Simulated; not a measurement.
Start from `C[O][Ga]([NH2])[F]` and change one element to get `[NH2][Ga]([F])[O][SiH3]`.

PBE0-D4/def2-TZVP geometries, multiplicity 1. Each molecule was computed in one conformer, which needn't be the lowest.

Scalar relativity is left out up to krypton.

```
                                          property  `C[O][Ga]([NH2])[F]`
size of the dipole moment (ωB97M-V/def2-TZVPP) / D                  1.65
           HOMO–LUMO gap (ωB97M-V/def2-TZVPP) / eV                 11.22
                 HOMO energy (PBE/def2-TZVPP) / eV                 -6.23
                HOMO energy (PBE0/def2-TZVPP) / eV                 -7.73
                 LUMO energy (PBE/def2-TZVPP) / eV                 -1.62
               HOMO–LUMO gap (PBE/def2-TZVPP) / eV                  4.61
```

**Question.** Give the same properties after the change, and the shifts. (Estimate.)

**Answer.** The program gave:
```
                                          property  `[NH2][Ga]([F])[O][SiH3]`  shift
size of the dipole moment (ωB97M-V/def2-TZVPP) / D                       2.63   0.98
           HOMO–LUMO gap (ωB97M-V/def2-TZVPP) / eV                      11.22   0.00
                 HOMO energy (PBE/def2-TZVPP) / eV                      -6.62  -0.39
                HOMO energy (PBE0/def2-TZVPP) / eV                      -8.07  -0.34
                 LUMO energy (PBE/def2-TZVPP) / eV                      -1.94  -0.32
               HOMO–LUMO gap (PBE/def2-TZVPP) / eV                       4.68   0.07
```

Dipoles are sizes alone; their direction can turn.

Positive LUMOs are unbound, so they and the gaps depend on the basis.

Wall times of runs on species here (10 atoms): PBE0-D4/def2-TZVPP single point (2 runs), 4 to 5 s each on 2 threads; B97M-V/def2-TZVPP single point, 12 s on 2 threads; PBE0-D4/def2-TZVP relaxation (2 runs), 27 s to 2.7 min each on 2 threads, plus one NVIDIA H100 GPU for one of the runs; PBE0-D4/def2-TZVP vibrational analysis, 3.8 min on 2 threads. The processor was AMD EPYC 7R13 (where recorded). Some hosts and some GPUs were shared, so the times are rough. The program was a development build.
